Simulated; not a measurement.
At-, configuration [Rn]. Method: scalar-relativistic Kohn-Sham, r2SCAN, spin-unpolarised, spherical densities, finite nucleus; meta-GGA in the generalised Kohn-Sham scheme; Fermi nuclear charge, rms radius 5.5391 fm; Watson sphere of charge +0.92 and radius 3.73 bohr; computed with a radial shooting solver on a logarithmic mesh with Libxc functionals.

Local quantities along the radius. ELF = 1/(1 + alpha^2) is the electron localisation function; alpha = (tau - tau_W)/tau_unif compares the Pauli kinetic energy density with that of the uniform gas. tau is taken from the large components.

r (bohr),ELF,alpha
0.001276,0.999,0.02414
0.001729,0.999,0.02798
0.002343,0.999,0.03410
0.003201,0.998,0.04471
0.004339,0.996,0.06334
0.00588,0.990,0.09975
0.007969,0.969,0.1786
0.01089,0.878,0.3726
0.01475,0.606,0.8056
0.02,0.351,1.360
0.02732,0.417,1.182
0.03702,0.672,0.6983
0.05018,0.730,0.6088
0.068,0.479,1.044
0.0929,0.381,1.274
0.1259,0.671,0.6996
0.1706,0.608,0.8030
0.2331,0.292,1.556
0.3159,0.650,0.7335
0.4282,0.658,0.7212
0.5803,0.321,1.454
0.7928,0.575,0.8603
1.074,0.615,0.7906
1.456,0.358,1.340
1.989,0.519,0.9624
2.696,0.737,0.5977
3.654,0.653,0.7295
4.952,0.297,1.539
6.765,0.029,5.829
9.169,0.001,40.71

On this mesh the ELF has minima near r = 0.023, 0.080, 0.23, 0.58, 1.5 bohr, which separate the shells, and maxima near 0.043 (0.74), 0.15 (0.71), 0.37 (0.72), 0.92 (0.67), 2.7 (0.74).

Self-consistent cycle (total energy in hartree, residual of the potential): 1: -22881.71958, 5e+00; 2: -22882.76588, 3e+00; 3: -22883.69376, 7e-01; 4: -22883.94116, 4e-02; 5: -22883.95352, 3e-03; 6: -22883.95455, 3e-04; 7: -22883.95453, 2e-04; 8: -22883.95453, 1e-04; 9: -22883.95453, 9e-06; 10: -22883.95453, 6e-06.

The calculation behind this took 0.12 s on one thread of AMD EPYC 7R43. The host was shared, so the time is rough.
